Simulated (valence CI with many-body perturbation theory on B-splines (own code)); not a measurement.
No³⁰⁺: E2, M1 decay

Computed by configuration interaction combined with many-body perturbation theory (CI+MBPT): four valence electrons over a frozen Dirac-Fock core [Xe] 4f14, a basis of 7 s, 7 p, 8 d, 6 f, 4 g, 1 h functions for each j, with the one-electron correlation potential Σ1, the two-electron term Σ2, the three-electron term Σ3, Breit, model QED; selected CI, second order for the rest, scaled by the run's own slope (own B-spline code, finite nucleus).

No measured spectrum was set against this ion. As an estimate, large intervals hold to a few tenths of a per cent, small ones and those within an open d or f shell to about a per cent. The list stops below the first excitations out of the core.

Lines 51 to 100 of 114 in falling wavelength, among levels below 103.936 eV, chosen from the decays that carry over 1 % of a level's rate. Wavelengths and rates use the calculated energies. Electric multipoles are in the length gauge, E1 and E2 with the static RPA response of the core. S is in atomic units (e²a₀⁴ for E2 and M2, e²a₀⁶ for E3), for M1 in squared Bohr magnetons. Weak lines are less certain than strong ones. Lines between different terms over intervals too small for the method are left out, as are lines whose strength nearly cancels. The highest levels of a list are the least certain.

Levels are named by their leading jj configuration (3d3/2^4 stands for four electrons in 3d with j = 3/2), which in mixed levels can hold well under half, so a name can repeat and another be missing. Letters in brackets count levels of one name in rising energy.

```tsv
λ vac (Å)	Upper	Lower	Type	A (s⁻¹)	S (a.u.)
572.7	(5d3/2 5d5/2^3) J=3 [a]	(5d3/2^2 5d5/2^2) J=3 [a]	M1	7.41e+04	3.61e+00
571.7	(5d3/2 5d5/2^3) J=4 [a]	(5d3/2^2 5d5/2^2) J=4 [a]	M1	1.34e+05	8.37e+00
571.0	(5d3/2^2 5d5/2^2) J=6	(5d3/2^3 5d5/2) J=4	E2	5.14e+01	3.62e-02
570.7	(5d3/2 5d5/2^3) J=4 [b]	(5d3/2^2 5d5/2^2) J=4 [c]	M1	3.15e+04	1.96e+00
568.6	(5d3/2^2 5d5/2^2) J=2 [b]	(5d3/2^3 5d5/2) J=3	M1	5.15e+02	1.75e-02
563.3	(5d3/2^2 5d5/2^2) J=3 [b]	(5d3/2^3 5d5/2) J=2	M1	1.74e+03	8.06e-02
560.5	(5d5/2^4) J=2	(5d3/2 5d5/2^3) J=3 [b]	M1	1.94e+04	6.34e-01
558.7	(5d3/2 5d5/2^3) J=3 [b]	(5d3/2^2 5d5/2^2) J=2 [b]	M1	2.21e+04	1.00e+00
557.6	(5d3/2 5d5/2^3) J=2 [a]	(5d3/2^2 5d5/2^2) J=3 [b]	M1	5.01e+04	1.61e+00
557.3	(5d3/2 5d5/2^3) J=5	(5d3/2^2 5d5/2^2) J=5	M1	2.89e+04	2.04e+00
557.1	(5d5/2^4) J=4	(5d3/2 5d5/2^3) J=5	M1	3.30e+04	1.91e+00
553.7	(5d3/2 5d5/2^3) J=1 [b]	(5d3/2^2 5d5/2^2) J=2 [c]	M1	4.50e+04	8.50e-01
552.7	(5d3/2 5d5/2^3) J=3 [b]	(5d3/2^2 5d5/2^2) J=4 [b]	M1	1.67e+04	7.31e-01
549.3	(5d3/2^2 5d5/2^2) J=3 [b]	(5d3/2^3 5d5/2) J=4	M1	4.50e+04	1.94e+00
549.3	(5d3/2 5d5/2^3) J=3 [c]	(5d3/2^2 5d5/2^2) J=2 [c]	M1	3.30e+04	1.42e+00
548.7	(5d3/2 5d5/2^3) J=6	(5d3/2^2 5d5/2^2) J=5	M1	4.89e+04	3.89e+00
547.0	(5d3/2^2 5d5/2^2) J=2 [b]	(5d3/2^3 5d5/2) J=2	M1	2.34e+04	7.09e-01
545.5	(5d5/2^4) J=2	(5d3/2 5d5/2^3) J=2 [a]	M1	7.20e+04	2.17e+00
542.8	(5d3/2 5d5/2^3) J=3 [b]	(5d3/2^2 5d5/2^2) J=3 [b]	M1	4.88e+04	2.03e+00
541.4	(5d3/2 5d5/2^3) J=3 [a]	(5d3/2^2 5d5/2^2) J=2 [a]	M1	1.23e+05	5.04e+00
539.5	(5d3/2^2 5d5/2^2) J=4 [b]	(5d3/2^3 5d5/2) J=4	M1	4.66e+02	2.44e-02
535.8	(5d3/2 5d5/2^3) J=2 [a]	(5d3/2^2 5d5/2^2) J=1	M1	1.94e+04	5.52e-01
533.7	(5d3/2^3 5d5/2) J=2	(5d3/2^4) J=0	E2	2.67e+02	5.16e-02
523.6	(5d3/2 5d5/2^3) J=2 [b]	(5d3/2^2 5d5/2^2) J=2 [c]	M1	5.12e+04	1.36e+00
519.9	(5d3/2 5d5/2^3) J=5	(5d3/2^2 5d5/2^2) J=4 [a]	M1	1.77e+04	1.02e+00
512.4	(5d5/2^4) J=4	(5d3/2 5d5/2^3) J=3 [a]	M1	8.51e+04	3.82e+00
511.9	(5d3/2 5d5/2^3) J=1 [a]	(5d3/2^2 5d5/2^2) J=2 [a]	M1	1.07e+05	1.60e+00
511.6	(5d3/2 5d5/2^3) J=1 [a]	(5d3/2^2 5d5/2^2) J=0 [a]	M1	9.62e+04	1.43e+00
507.8	(5d5/2^4) J=4	(5d3/2 5d5/2^3) J=4 [a]	M1	1.35e+05	5.90e+00
495.3	(5d5/2^4) J=0	(5d3/2 5d5/2^3) J=1 [b]	M1	2.31e+05	1.04e+00
492.5	(5d3/2^2 5d5/2^2) J=2 [c]	(5d3/2^3 5d5/2) J=3	M1	8.02e+04	1.77e+00
490.9	(5d5/2^4) J=2	(5d3/2 5d5/2^3) J=1 [a]	M1	9.78e+04	2.14e+00
486.3	(5d3/2 5d5/2^3) J=2 [a]	(5d3/2^2 5d5/2^2) J=3 [a]	M1	4.43e+04	9.43e-01
483.9	(5d3/2 5d5/2^3) J=0	(5d3/2^2 5d5/2^2) J=1	M1	9.83e+04	4.13e-01
481.3	(5d3/2 5d5/2^3) J=1 [b]	(5d3/2^2 5d5/2^2) J=2 [b]	M1	3.31e+03	4.10e-02
476.2	(5d3/2^2 5d5/2^2) J=2 [c]	(5d3/2^3 5d5/2) J=2	M1	2.77e+04	5.54e-01
475.0	(5d3/2 5d5/2^3) J=3 [b]	(5d3/2^2 5d5/2^2) J=3 [a]	M1	1.35e+04	3.75e-01
473.6	(5d3/2 5d5/2^3) J=3 [c]	(5d3/2^2 5d5/2^2) J=4 [b]	M1	5.32e+03	1.47e-01
470.3	(5d3/2 5d5/2^3) J=3 [b]	(5d3/2^2 5d5/2^2) J=4 [a]	M1	1.52e+04	4.09e-01
469.5	(5d3/2^2 5d5/2^2) J=4 [c]	(5d3/2^3 5d5/2) J=3	M1	2.86e+04	9.89e-01
466.5	(5d5/2^4) J=2	(5d3/2 5d5/2^3) J=3 [a]	M1	7.09e+04	1.33e+00
462.9	(5d3/2^2 5d5/2^2) J=2 [b]	(5d3/2^3 5d5/2) J=1	M1	3.53e+03	6.49e-02
459.5	(5d3/2 5d5/2^3) J=4 [b]	(5d3/2^2 5d5/2^2) J=3 [b]	M1	3.32e+04	1.08e+00
458.4	(5d3/2 5d5/2^3) J=2 [b]	(5d3/2^2 5d5/2^2) J=2 [b]	M1	3.19e+03	5.69e-02
453.9	(5d3/2 5d5/2^3) J=1 [b]	(5d3/2^2 5d5/2^2) J=1	M1	2.36e+04	2.45e-01
453.2	(5d3/2 5d5/2^3) J=3 [b]	(5d3/2^2 5d5/2^2) J=2 [a]	M1	2.97e+03	7.18e-02
447.6	(5d3/2 5d5/2^3) J=2 [b]	(5d3/2^2 5d5/2^2) J=3 [b]	M1	9.66e+03	1.61e-01
433.5	(5d3/2 5d5/2^3) J=2 [b]	(5d3/2^2 5d5/2^2) J=1	M1	2.17e+04	3.27e-01
429.0	(5d3/2 5d5/2^3) J=4 [b]	(5d3/2^2 5d5/2^2) J=5	M1	4.04e+04	1.06e+00
418.1	(5d3/2^2 5d5/2^2) J=2 [d]	(5d3/2^3 5d5/2) J=3	M1	1.51e+03	2.05e-02
```

Run time: the run behind this took 2.4 min of wall time on one thread of Intel Xeon at 2.3 GHz. The host was shared, so the time is rough.
